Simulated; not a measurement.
Isoelectronic series with 78 electrons, all held in the configuration [Xe] 4f14 5d10, which need not be the ground one along the series. Method: scalar-relativistic Kohn-Sham, BLYP, spin-polarised, spherical densities, point nucleus; computed with a radial shooting solver on a logarithmic mesh with Libxc functionals. Total energies (hartree) and mean radii <r> (bohr):

| ion | E (hartree) | 5d | 5p | 4f | 5s |
|---|---|---|---|---|---|
| Pb4+ | -20879.4721 | 1.262 | 0.9741 | 0.4538 | 0.8524 |
| Po6+ | -22185.8187 | 1.135 | 0.9157 | 0.4287 | 0.8073 |
| Rn8+ | -23542.7110 | 1.039 | 0.8636 | 0.4066 | 0.7658 |
| Ra10+ | -24951.3223 | 0.9614 | 0.8172 | 0.3869 | 0.7277 |
| Th12+ | -26412.9689 | 0.8972 | 0.7755 | 0.3693 | 0.6928 |
| U14+ | -27929.1174 | 0.8426 | 0.7380 | 0.3533 | 0.6607 |
| Pu16+ | -29501.3988 | 0.7953 | 0.7040 | 0.3388 | 0.6310 |
| Cm18+ | -31131.6293 | 0.7538 | 0.6730 | 0.3255 | 0.6035 |
| Cf20+ | -32821.8368 | 0.7169 | 0.6447 | 0.3133 | 0.5780 |
| Fm22+ | -34574.2951 | 0.6838 | 0.6186 | 0.3020 | 0.5541 |
| No24+ | -36391.5667 | 0.6539 | 0.5946 | 0.2916 | 0.5319 |
| Rf26+ | -38276.5580 | 0.6267 | 0.5723 | 0.2819 | 0.5109 |
| Sg28+ | -40232.5889 | 0.6019 | 0.5516 | 0.2728 | 0.4912 |
| Hs30+ | -42263.4836 | 0.5790 | 0.5324 | 0.2644 | 0.4725 |
| Ds32+ | -44373.6904 | 0.5580 | 0.5143 | 0.2564 | 0.4549 |
| Cn34+ | -46568.4416 | 0.5384 | 0.4974 | 0.2490 | 0.4380 |
| Fl36+ | -48853.9719 | 0.5203 | 0.4815 | 0.2419 | 0.4220 |
| Lv38+ | -51237.8251 | 0.5034 | 0.4666 | 0.2353 | 0.4066 |
| Og40+ | -53729.2940 | 0.4875 | 0.4525 | 0.2291 | 0.3917 |

4f drops below 5s between Pb4+ and Po6+.

Run times: 19 timed runs behind this took 0.4 to 0.43 s of wall time each (median 0.42 s), on one thread (processor not recorded).
